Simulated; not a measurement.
Pu2+, 92 electrons, occupied as [Rn] 5f6. Calculated with a radial shooting solver on a logarithmic mesh with Libxc functionals: Dirac Kohn-Sham, PBE, spin-unpolarised, spherical densities, finite nucleus; open shells fill j = l - 1/2 first; Fermi nuclear charge, rms radius 5.8948 fm.

Unscreened Slater integrals over Kohn-Sham orbitals (eV). Large and small components are both included. Empty in this configuration: 5f7/2.

integral          value
F0(5f5/2,5f5/2)  18.181
F2(5f5/2,5f5/2)  8.7963
F4(5f5/2,5f5/2)  5.6608
F0(5f5/2,6p3/2)  14.827
F2(5f5/2,6p3/2)  6.5881
G2(5f5/2,6p3/2)  4.5587
G4(5f5/2,6p3/2)  3.3090
F0(5f5/2,6p1/2)  16.343
G2(5f5/2,6p1/2)  5.9675
F0(5f5/2,6s1/2)  17.485
G3(5f5/2,6s1/2)  5.6880
F0(5f5/2,5f7/2)  17.875
F2(5f5/2,5f7/2)  8.6242
F4(5f5/2,5f7/2)  5.5425
G2(5f5/2,5f7/2)  8.6140
G4(5f5/2,5f7/2)  5.5374
G6(5f5/2,5f7/2)  4.0340
F0(6p3/2,6p3/2)  13.320
F2(6p3/2,6p3/2)  7.2777
F0(6p3/2,6p1/2)  14.203
G2(6p3/2,6p1/2)  7.2725
F0(6p3/2,6s1/2)  14.793
G1(6p3/2,6s1/2)  8.6432
F0(6p3/2,5f7/2)  14.670
F2(6p3/2,5f7/2)  6.6097
G2(6p3/2,5f7/2)  4.7023
G4(6p3/2,5f7/2)  3.3923
F0(6p1/2,6p1/2)  15.375
F0(6p1/2,6s1/2)  16.190
G1(6p1/2,6s1/2)  11.105
F0(6p1/2,5f7/2)  16.134
G4(6p1/2,5f7/2)  4.2966
F0(6s1/2,6s1/2)  17.188
F0(6s1/2,5f7/2)  17.231
G3(6s1/2,5f7/2)  5.6993
F0(5f7/2,5f7/2)  17.581
F2(5f7/2,5f7/2)  8.4668
F4(5f7/2,5f7/2)  5.4358
F6(5f7/2,5f7/2)  3.9576

Timing: the run behind this took 0.25 s of wall time on one thread of Arm Neoverse N1. The host was shared with other jobs, which can slow a run.
